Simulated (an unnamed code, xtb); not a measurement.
**Relative energy of two isomers of C3H5Ga**

Structure I is `C/C=[CH]/[Ga]`, a singlet and structure II is `C=[C](C)[Ga]`, a singlet. Both are isolated molecules in the gas phase, relaxed with PBE0-D3(BJ)/def2-SVP.

Quicker runs give these differences E(II) − E(I): GFN2-xTB +0.57 kcal/mol; HF/STO-3G +2.14 kcal/mol (at GFN2-xTB geometries); r2SCAN-D4/def2-SVP +2.03 kcal/mol (at GFN2-xTB geometries).

Task: Estimate E(II) − E(I) at the level CCSD(T)/def2-SVP + ΔMP2/def2-TZVPP.

Result: Calculated at CCSD(T)/def2-SVP + ΔMP2/def2-TZVPP: E(II) − E(I) = +1.32 kcal/mol, so structure I lies lower.

How the difference moves with the method:

```csv
level,geometry,E(II) − E(I) (kcal/mol),departure from the last row (kcal/mol),"job, with rough time for the two"
GFN2-xTB,GFN2-xTB,+0.57,−0.75,optimisation
HF/STO-3G,GFN2-xTB,+2.14,+0.82,"single point, 2 s"
r2SCAN-D4/def2-SVP,GFN2-xTB,+2.03,+0.71,"single point, 3 s"
PBE0-D3(BJ)/def2-SVP,PBE0-D3(BJ)/def2-SVP,+1.53,+0.21,"optimisation, 43 s"
HF/def2-SVP,PBE0-D3(BJ)/def2-SVP,+2.63,+1.31,part of the CCSD(T) run
MP2/def2-SVP,PBE0-D3(BJ)/def2-SVP,+1.63,+0.31,part of the CCSD(T) run
CCSD(T)/def2-SVP,PBE0-D3(BJ)/def2-SVP,+1.71,+0.39,single point
CCSD(T)/def2-SVP + ΔMP2/def2-TZVPP,PBE0-D3(BJ)/def2-SVP,+1.32,,"single point, 29 s"
```

As drawn, both hold the same kinds of bond in the same numbers.

The levels shown agree on the order. The largest departure from CCSD(T)/def2-SVP + ΔMP2/def2-TZVPP is that of HF/def2-SVP, 1.31 kcal/mol. The last row adds to CCSD(T) the change of the MP2 difference between the two basis sets, here −0.39 kcal/mol.

With harmonic frequencies from PBE0-D3(BJ)/def2-SVP (ideal gas, rigid rotor, one conformer each, 298.15 K, 1 atm): the zero-point term adds −0.20 kcal/mol; ΔH is +1.11 and ΔG +1.19 kcal/mol.

The correlated steps freeze 12 core orbitals; the filled d shell of Ga is correlated, in a basis made for valence electrons. Programs: unnamed code, xtb 6.7.1; the last row on 2 threads of Intel(R) Xeon(R) Processor @ 2.70GHz on a shared host.
